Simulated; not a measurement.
# Nudged elastic band run: Cl$_{2}$H$_{2}$Sn

input.yaml

```yaml
crystal:
  periodic: [false, false, false]
  atoms:
    - { symbol: Sn, position_ang: [0.35984, -0.036156, 0.081092] }
    - { symbol: Cl, position_ang: [0.718514, 0.013165, 2.44013] }
    - { symbol: H, position_ang: [1.904712, 0.071371, -0.684445] }
    - { symbol: Cl, position_ang: [-0.881716, 1.910518, -0.522619] }
    - { symbol: H, position_ang: [-0.62435, -1.4121, -0.268858] }
basis:
  gaussian: { orbitals: def2-SVP }
hamiltonian:
  xc: blyp
neb:
  order_check: false
  images: 5
  f_tol: 0.05
  max_iterations: 60
  final_atoms:
    - { symbol: Sn, position_ang: [-0.21438374, -0.3874426, -0.99006529] }
    - { symbol: Cl, position_ang: [1.64559275, -0.24104373, 1.54789869] }
    - { symbol: H, position_ang: [2.5681474, 0.51214272, 1.01974907] }
    - { symbol: Cl, position_ang: [-1.20405761, 1.84538185, -0.75160563] }
    - { symbol: H, position_ang: [-1.31829881, -1.18224024, 0.21932316] }
  initial_path:
    images:
      - { positions_ang: [[0.35984, -0.036156, 0.081092], [0.718514, 0.013165, 2.44013], [1.904712, 0.071371, -0.684445], [-0.881716, 1.910518, -0.522619], [-0.62435, -1.4121, -0.268858]] }
      - { positions_ang: [[0.240081, -0.02396902, 0.05372667], [0.9823811, 0.00751045, 2.33612246], [1.90852604, 0.04754909, -0.35423573], [-0.96531934, 1.92986397, -0.615927], [-0.68866881, -1.41415649, -0.3743864]] }
      - { positions_ang: [[0.120322, -0.01178204, 0.02636135], [1.24624821, 0.00185591, 2.23211492], [1.91234009, 0.02372718, -0.02402647], [-1.04892268, 1.94920994, -0.70923501], [-0.75298761, -1.41621298, -0.4799148]] }
      - { positions_ang: [[0.000563, 0.00040493, -0.00100398], [1.51011531, -0.00379864, 2.12810738], [1.91615413, -9.473e-05, 0.3061828], [-1.13252602, 1.96855591, -0.80254301], [-0.81730642, -1.41826947, -0.58544319]] }
      - { positions_ang: [[-0.07108592, -0.12887758, -0.33069108], [1.55527446, -0.08288033, 1.93470449], [2.13348522, 0.17065109, 0.54403822], [-1.15636988, 1.92749789, -0.78556388], [-0.98430388, -1.33959306, -0.31718774]] }
      - { positions_ang: [[-0.14273483, -0.25816009, -0.66037819], [1.60043361, -0.16196203, 1.74130159], [2.35081631, 0.3413969, 0.78189364], [-1.18021375, 1.88643987, -0.76858475], [-1.15130134, -1.26091665, -0.04893229]] }
      - { positions_ang: [[-0.21438374, -0.3874426, -0.99006529], [1.64559275, -0.24104373, 1.54789869], [2.5681474, 0.51214272, 1.01974907], [-1.20405761, 1.84538185, -0.75160563], [-1.31829881, -1.18224024, 0.21932316]] }
```

Launched with:

```bash
$ dft run input.yaml --threads 1 --pin off --max-ram 2048MiB --backend cpu --events-out ev --progress --plain --runs-dir out
```

Output, in part (warnings, iteration lines, the closing report on the highest movable image, with atoms numbered from 0):

```
NEB end point (image 0): max|allowed force component| = 4.211e-3 eV/Å (the criterion of neb.relax_end_points is 1.000e-2)
NEB end point (image 6): max|allowed force component| = 1.871e-2 eV/Å (the criterion of neb.relax_end_points is 1.000e-2)
NEB iter   1: max|band force component| = 4.873e0 eV/Å  barrier→ = 2.4019 eV  barrier← = 1.8302 eV  Δτ_max = 0.1976 Å  (184 SCF iters)
NEB iter   2: max|band force component| = 1.357e0 eV/Å  barrier→ = 1.7293 eV  barrier← = 1.1576 eV  Δτ_max = 0.1984 Å  (148 SCF iters)
NEB iter   3: max|band force component| = 1.915e0 eV/Å  barrier→ = 1.6594 eV  barrier← = 1.0877 eV  Δτ_max = 0.1014 Å  (142 SCF iters)
NEB iter   4: max|band force component| = 1.013e0 eV/Å  barrier→ = 1.4708 eV  barrier← = 0.8991 eV  Δτ_max = 0.0503 Å  (134 SCF iters)
NEB iter   5: max|band force component| = 8.843e-1 eV/Å  barrier→ = 1.3932 eV  barrier← = 0.8215 eV  CI = image 3  Δτ_max = 0.0999 Å  (131 SCF iters)
NEB iter   6: max|band force component| = 6.594e-1 eV/Å  barrier→ = 1.4513 eV  barrier← = 0.8796 eV  CI = image 3  Δτ_max = 0.2000 Å  (126 SCF iters)
NEB iter   7: max|band force component| = 3.206e-1 eV/Å  barrier→ = 1.5009 eV  barrier← = 0.9292 eV  CI = image 3  Δτ_max = 0.0345 Å  (138 SCF iters)
NEB iter   8: max|band force component| = 5.806e-2 eV/Å  barrier→ = 1.4937 eV  barrier← = 0.9220 eV  CI = image 3  Δτ_max = 0.0333 Å  (124 SCF iters)
NEB iter   9: max|band force component| = 3.731e-2 eV/Å  barrier→ = 1.4935 eV  barrier← = 0.9218 eV  CI = image 3  Δτ_max = 0.0000 Å  (256 SCF iters)
Total energy: -30899.80652638 eV, -1135.5469452034 hartree
Atom 0 at     0.281730    -0.057629    -0.413357 Å, force     0.010142    -0.005441    -0.004931 eV/Å
Atom 1 at     1.261108    -0.025149     2.082277 Å, force     0.004218     0.002135     0.002630 eV/Å
Atom 2 at     1.908212     0.100847     0.340439 Å, force    -0.016453    -0.002853    -0.000270 eV/Å
Atom 3 at    -1.096270     1.901740    -0.628875 Å, force    -0.001502     0.002061     0.001952 eV/Å
Atom 4 at    -0.877780    -1.373011    -0.335184 Å, force     0.003594     0.004098     0.000619 eV/Å
Dipole moment:     0.147517    -0.354602    -0.436709 e Å
```

It converged. A vibrational analysis at the climbing image gives one clearly imaginary mode, 838i cm⁻¹: a first-order saddle point. The orbitals stay closed-shell, which can raise the energy where a bond breaks towards radicals; this wasn't checked here.

Final band (atoms are numbered from 1 in the order of the input):

```tsv
image	path coordinate (Å)	energy (kJ/mol)	Sn1–H3 (Å)	Cl2–H3 (Å)
0	0.00	0.0	1.73	3.34
1	0.47	20.0	1.71	2.88
2	0.94	90.2	1.71	2.35
3	1.41	144.1	1.80	1.86
4	2.03	77.4	2.34	1.34
5	2.64	59.7	3.07	1.30
6	3.25	55.2	3.55	1.30
```

Run time: 43 s on 1 thread of Intel(R) Xeon(R) 6975P-C (Granite Rapids), with other jobs on the host, peak memory 0.14 GiB.
